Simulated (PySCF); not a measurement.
The PySCF input:
```python
from pyscf import gto, scf, dft

mol = gto.Mole()
mol.atom = '''
    C    -0.613811    0.098371    0.071279
    F     0.724395   -0.116093   -0.084121
    H    -0.862059   -0.060325    1.121287
    H    -0.828702    1.125010   -0.227318
    H    -1.145932   -0.610070   -0.564556
'''
mol.basis = '3-21g'
mol.charge = 0
mol.spin = 0
mol.verbose = 5
mol.build()

mf = dft.RKS(mol)
mf.xc = 'm06l'
mf.kernel()
```

### Question
What Mulliken (on the basis functions themselves) charges in atom order does M06L/3-21G run with PySCF give?

### Answer
C1 -0.25, F2 -0.34, H3 0.20, H4 0.20, H5 0.20

### Question
What is the computed number of basis functions (M06L/3-21G)?

### Answer
24

### Question
Estimate the dipole moment that M06L/3-21G returns for this input.

### Answer
1.72 D
